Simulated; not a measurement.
Species: At63+. Configuration: [Ar] 3d4 (the NIST ground configuration).

All-electron calculation, Dirac Kohn-Sham, PBE, spin-unpolarised, spherical densities, point nucleus; open shells fill j = l - 1/2 first. Program: a radial shooting solver on a logarithmic mesh with Libxc functionals.

Energy parts (eV):
| part | energy |
|---|---|
| total | -513096.07 |
| kinetic | 623224.64 |
| electron-nucleus | -1193550.32 |
| Hartree | 63872.01 |
| exchange-correlation | -6642.40 |

Orbitals (lengths in bohr, moments of r in powers of bohr; r(max) is where P^2 peaks):
1s1/2: occ. 2; eigenvalue (eV) -100376.4; <1/r> 107.4; r(max) 0.009288
2s1/2: occ. 2; eigenvalue (eV) -21848.41; <1/r> 26.88; r(max) 0.05439
2p1/2: occ. 2; eigenvalue (eV) -21215.62; <1/r> 26.76; r(max) 0.03954
2p3/2: occ. 4; eigenvalue (eV) -18586.38; <1/r> 20.92; r(max) 0.04753
3s1/2: occ. 2; eigenvalue (eV) -8275.890; <1/r> 10.35; r(max) 0.1494
3p1/2: occ. 2; eigenvalue (eV) -8020.109; <1/r> 10.25; r(max) 0.1385
3p3/2: occ. 4; eigenvalue (eV) -7357.209; <1/r> 8.688; r(max) 0.1532
3d3/2: occ. 4; eigenvalue (eV) -6990.589; <1/r> 8.555; r(max) 0.1172
3d5/2: occ. 0; eigenvalue (eV) -6844.455; <1/r> 8.217; r(max) 0.1212
4s1/2: occ. 0; eigenvalue (eV) -4269.586; <1/r> 5.253; r(max) 0.3046
4p1/2: occ. 0; eigenvalue (eV) -4158.157; <1/r> 5.194; r(max) 0.2972
4p3/2: occ. 0; eigenvalue (eV) -3909.777; <1/r> 4.612; r(max) 0.3187

The highest occupied level is 3d3/2 at -6990.6 eV. Summed over all electrons, <r^2> = 0.3562 bohr^2, which gives a Langevin (diamagnetic) susceptibility term of -0.282 x 10^-6 cm^3/mol.

The calculation behind this took 0.1 s (wall time) on one thread (processor not recorded).
